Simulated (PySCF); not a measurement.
**Successive ionisation energies of seaborgium**

Calculated with PySCF 2.14, two-component X2C-1e (Gaussian nucleus, no Breit or QED terms), each ion in its own even-tempered basis; GMP2 freezes the deep shells of the larger ions and drops the highest virtual spinors; eV.

| ion | configuration | GHF (spin-free) | GHF (screened spin-orbit) | GMP2 (screened spin-orbit) | NIST | kind |
| --- | --- | --- | --- | --- | --- | --- |
| Sg⁹⁶⁺ | [Ne] | 36453.4 | 34537.4 | 34539.3 | 34500 ± 400 | theoretical |
| Sg⁹⁷⁺ | [He] 2s2 2p5 | 36970.6 | 35041.1 | 35043.0 | 35000 ± 400 | theoretical |
| Sg⁹⁸⁺ | [He] 2s2 2p4 | 37491.3 | 35589.7 | 35590.8 | 35600 ± 500 | theoretical |
| Sg⁹⁹⁺ | [He] 2s2 2p3 | 38178.9 | 36100.8 | 36101.8 | 36100 ± 500 | theoretical |
| Sg¹⁰⁰⁺ | [He] 2s2 2p2 | 38708.0 | 45025.9 | 45028.3 | 44900 ± 500 | theoretical |
| Sg¹⁰¹⁺ | [He] 2s2 2p1 | 39240.9 | 45746.5 | 45742.9 | 45700 ± 500 | theoretical |
